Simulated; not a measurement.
Species: He+. Configuration: 1s1. Method: scalar-relativistic Kohn-Sham, LDA (Slater exchange, Perdew-Wang correlation), spin-unpolarised, spherical densities, finite nucleus; Gaussian nuclear charge, rms radius 1.6755 fm; without spin polarisation the odd electron is poorly described; computed with a radial shooting solver on a logarithmic mesh with Libxc functionals.

Radial electron density D(r) = 4 pi r^2 rho(r):

r (bohr)  D(r) (e/bohr)
0.06753          0.1022
0.07494          0.1221
0.08249          0.1436
0.0908           0.1683
0.1007           0.1991
0.1109           0.2317
0.1231           0.2717
0.1355           0.3133
0.1491           0.3595
0.1654           0.4148
0.1821           0.4703
0.2021           0.5348
0.2224           0.5977
0.2448           0.6626
0.2717           0.7336
0.2991           0.7979
0.3318           0.8633
0.3653           0.9173
0.4053           0.9656
0.4461           0.9976
0.4911            1.015
0.5449            1.014
0.5998           0.9944
0.6656           0.9511
0.7326           0.8918
0.8064           0.8158
0.8948           0.7186
0.985            0.6197
1.093            0.5087
1.203            0.4084
1.335            0.3078
1.469            0.2265
1.617            0.1589
1.795            0.1019
1.976           0.06364
2.192           0.03554
2.413           0.01929
2.656          0.009683
2.947          0.004169
3.244          0.001737
3.6           0.0005990
3.963         0.0001992

D(r) has 1 maximum, at r = 0.515 bohr.

Time and hardware: the run behind this needed 0.02 s on one thread of Intel Xeon 6975P-C. The host was shared with other jobs.
